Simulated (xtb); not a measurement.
The aim was a calculation of F3Fe, sextet, at a GFN2-xTB geometry (such geometries of metal compounds can be far from the true shape) with xtb with GFN2-xTB.

Input for xtb:
```
$ xtb mol.xyz --gfn 2 --chrg 0 --uhf 5 --json

# file mol.xyz
5

Fe    0.08472023   -0.13889331   -0.36181054
F    -1.48361108   -0.75442295    0.36107140
F    -0.08592716    1.68288156   -0.24729449
F     1.32479091   -0.52721126    0.93145355
```

What the program printed (banner, timings and long lists left out):

```
########################################################################
[ERROR] Program stopped due to fatal error
-2- reading geometry input 'mol.xyz' failed
-1- Error: Atom number missmatch in xyz file
 --> mol.xyz:1:1
  |
1 | 5
  | ^ found 4 atoms in input
  |
########################################################################
```

Diagnose this run.

The first line of the XYZ file counts one atom too many. The program stops before any SCF cycle: `-1- Error: Atom number missmatch in xyz file`. Mend: give the true count.
```diff
 # file mol.xyz
-5
+4
```
The mended run converges to -17.40258 Eh.
